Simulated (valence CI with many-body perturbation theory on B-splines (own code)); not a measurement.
## Db56+: M1 decay

Method: configuration interaction combined with many-body perturbation theory (CI+MBPT): three valence electrons over a frozen Dirac-Fock core [Kr] 4d10, radial functions for each j: 7 s, 7 p, 7 d, 7 f, 4 g, 2 h, with the one-electron correlation potential Σ1, the two-electron term Σ2, the three-electron term Σ3, Breit, model QED; selected CI, second order for the rest, scaled by the run's own slope (own B-spline code, finite nucleus).

The last digits are not significant, and no measured levels were compared; by estimate large intervals hold to a few tenths of a per cent, small ones and those within an open d or f shell to about a per cent. The list stops below the first excitations out of the core. The start configuration was taken from a lighter ion of the sequence.

Lines 51 to 100 of 120 in falling wavelength, among levels below 300.53 eV, chosen from the decays that carry over 1 % of a level's rate. Wavelengths and rates use the calculated energies. S is in atomic units (e²a₀⁴ for E2 and M2, e²a₀⁶ for E3), for M1 in squared Bohr magnetons. Weak lines are less certain than strong ones. Lines between different terms over intervals too small for the method are left out, as are lines whose strength nearly cancels. The highest levels of a list are the least certain.

Levels are named by their leading jj configuration (3d3/2^4 stands for four electrons in 3d with j = 3/2), which in mixed levels can hold well under half, so a name can repeat and another be missing. Letters in brackets count levels of one name in rising energy.

```csv
λ vac (Å),Upper,Lower,Type,A (s⁻¹),S (a.u.)
413.3,(4f5/2 4f7/2^2) J=1/2,(4f5/2^2 4f7/2) J=3/2 [b],M1,2.29e+05,1.20e+00
411.7,(4f5/2 4f7/2^2) J=1/2,(4f5/2^2 4f7/2) J=1/2,M1,2.91e+04,1.51e-01
408.8,(4f5/2 4f7/2^2) J=5/2 [a],(4f5/2^2 4f7/2) J=7/2 [b],M1,4.14e+04,6.29e-01
406.7,(4f5/2 4f7/2^2) J=13/2 [b],(4f5/2^2 4f7/2) J=11/2 [b],M1,6.68e+04,2.33e+00
406.3,(4f5/2 4f7/2^2) J=9/2 [b],(4f5/2^2 4f7/2) J=7/2 [b],M1,2.97e+05,7.39e+00
405.6,(4f5/2 4f7/2^2) J=7/2 [a],(4f5/2^2 4f7/2) J=7/2 [a],M1,1.01e+05,2.00e+00
404.3,(4f5/2 4f7/2^2) J=15/2,(4f5/2^2 4f7/2) J=13/2,M1,1.42e+05,5.58e+00
401.5,(4f5/2 4f7/2^2) J=11/2 [a],(4f5/2^2 4f7/2) J=13/2,M1,1.97e+04,5.68e-01
400.0,(4f5/2 4f7/2^2) J=7/2 [a],(4f5/2^2 4f7/2) J=5/2 [a],M1,2.85e+05,5.41e+00
388.4,(4f5/2 4f7/2^2) J=3/2 [a],(4f5/2^2 4f7/2) J=3/2 [a],M1,3.63e+05,3.15e+00
384.2,(4f5/2 4f7/2^2) J=3/2 [a],(4f5/2^2 4f7/2) J=5/2 [a],M1,5.34e+04,4.49e-01
380.0,(4f7/2^3) J=9/2,(4f5/2 4f7/2^2) J=7/2 [a],M1,2.46e+05,5.00e+00
379.8,(4f5/2 4f7/2^2) J=3/2 [b],(4f5/2^2 4f7/2) J=3/2 [b],M1,1.16e+05,9.45e-01
379.2,(4f5/2 4f7/2^2) J=13/2 [a],(4f5/2^2 4f7/2) J=11/2 [a],M1,5.33e+05,1.51e+01
378.4,(4f5/2 4f7/2^2) J=3/2 [b],(4f5/2^2 4f7/2) J=1/2,M1,2.39e+05,1.92e+00
378.1,(4f5/2 4f7/2^2) J=3/2 [b],(4f5/2^2 4f7/2) J=5/2 [b],M1,6.87e+04,5.50e-01
377.8,(4f5/2 4f7/2^2) J=7/2 [b],(4f5/2^2 4f7/2) J=9/2 [b],M1,3.36e+03,5.38e-02
377.2,(4f5/2 4f7/2^2) J=9/2 [a],(4f5/2^2 4f7/2) J=9/2 [a],M1,3.23e+05,6.42e+00
376.5,(4f7/2^3) J=9/2,(4f5/2 4f7/2^2) J=11/2 [a],M1,7.15e+04,1.41e+00
367.5,(4f5/2^2 4f7/2) J=9/2 [a],(4f5/2^3) J=9/2,M1,2.21e+05,4.07e+00
363.3,(4f5/2 4f7/2^2) J=13/2 [b],(4f5/2^2 4f7/2) J=15/2,M1,2.27e+04,5.65e-01
362.0,(4f5/2 4f7/2^2) J=5/2 [b],(4f5/2^2 4f7/2) J=3/2 [b],M1,1.14e+05,1.20e+00
361.8,(4f5/2 4f7/2^2) J=11/2 [a],(4f5/2^2 4f7/2) J=9/2 [a],M1,1.79e+05,3.76e+00
361.1,(4f7/2^3) J=9/2,(4f5/2 4f7/2^2) J=9/2 [a],M1,2.47e+05,4.31e+00
360.4,(4f5/2 4f7/2^2) J=5/2 [b],(4f5/2^2 4f7/2) J=5/2 [b],M1,2.45e+05,2.55e+00
358.7,(4f5/2 4f7/2^2) J=7/2 [a],(4f5/2^2 4f7/2) J=9/2 [a],M1,7.93e+03,1.09e-01
358.2,(4f5/2 4f7/2^2) J=5/2 [a],(4f5/2^2 4f7/2) J=7/2 [a],M1,8.26e+04,8.44e-01
357.4,(4f5/2 4f7/2^2) J=5/2 [a],(4f5/2^2 4f7/2) J=3/2 [a],M1,9.48e+04,9.62e-01
356.4,(4f5/2 4f7/2^2) J=9/2 [b],(4f5/2^2 4f7/2) J=7/2 [a],M1,3.25e+04,5.45e-01
355.1,(4f7/2^3) J=15/2,(4f5/2 4f7/2^2) J=13/2 [a],M1,4.22e+05,1.12e+01
353.8,(4f5/2 4f7/2^2) J=5/2 [a],(4f5/2^2 4f7/2) J=5/2 [a],M1,3.43e+04,3.38e-01
352.5,(4f5/2 4f7/2^2) J=17/2,(4f5/2^2 4f7/2) J=15/2,M1,1.45e+05,4.23e+00
350.0,(4f5/2^2 4f7/2) J=5/2 [b],(4f5/2^3) J=3/2,M1,9.51e+04,9.07e-01
349.8,(4f5/2^2 4f7/2) J=1/2,(4f5/2^3) J=3/2,M1,1.69e+05,5.37e-01
348.6,(4f5/2^2 4f7/2) J=3/2 [b],(4f5/2^3) J=3/2,M1,2.83e+03,1.78e-02
347.9,(4f5/2 4f7/2^2) J=5/2 [c],(4f5/2^2 4f7/2) J=7/2 [c],M1,2.00e+05,1.88e+00
344.9,(4f5/2 4f7/2^2) J=9/2 [c],(4f5/2^2 4f7/2) J=9/2 [b],M1,6.34e+04,9.65e-01
337.1,(4f5/2 4f7/2^2) J=7/2 [b],(4f5/2^2 4f7/2) J=5/2 [b],M1,2.28e+05,2.59e+00
335.8,(4f5/2 4f7/2^2) J=5/2 [b],(4f5/2^2 4f7/2) J=7/2 [b],M1,1.05e+05,8.83e-01
334.9,(4f5/2 4f7/2^2) J=1/2,(4f5/2^2 4f7/2) J=3/2 [a],M1,1.99e+04,5.54e-02
330.6,(4f5/2 4f7/2^2) J=9/2 [a],(4f5/2^2 4f7/2) J=11/2 [a],M1,5.15e+04,6.89e-01
329.1,(4f5/2 4f7/2^2) J=11/2 [b],(4f5/2^2 4f7/2) J=13/2,M1,2.32e+04,3.68e-01
328.5,(4f5/2^2 4f7/2) J=7/2 [a],(4f5/2^3) J=9/2,M1,5.37e+04,5.65e-01
323.7,(4f5/2 4f7/2^2) J=13/2 [b],(4f5/2^2 4f7/2) J=13/2,M1,6.67e+04,1.17e+00
318.7,(4f5/2 4f7/2^2) J=11/2 [a],(4f5/2^2 4f7/2) J=11/2 [a],M1,6.33e+04,9.12e-01
316.6,(4f5/2 4f7/2^2) J=7/2 [c],(4f5/2^2 4f7/2) J=9/2 [b],M1,1.36e+05,1.28e+00
315.5,(4f5/2 4f7/2^2) J=7/2 [b],(4f5/2^2 4f7/2) J=7/2 [b],M1,2.65e+04,2.47e-01
313.9,(4f5/2 4f7/2^2) J=9/2 [c],(4f5/2^2 4f7/2) J=11/2 [b],M1,8.55e+04,9.80e-01
309.8,(4f5/2 4f7/2^2) J=3/2 [b],(4f5/2^2 4f7/2) J=5/2 [a],M1,8.23e+04,3.63e-01
301.9,(4f5/2 4f7/2^2) J=11/2 [b],(4f5/2^2 4f7/2) J=9/2 [a],M1,1.05e+04,1.29e-01
```

The calculation behind this took 54 s on one thread of Intel Xeon at 2.3 GHz. The host was shared with other jobs.
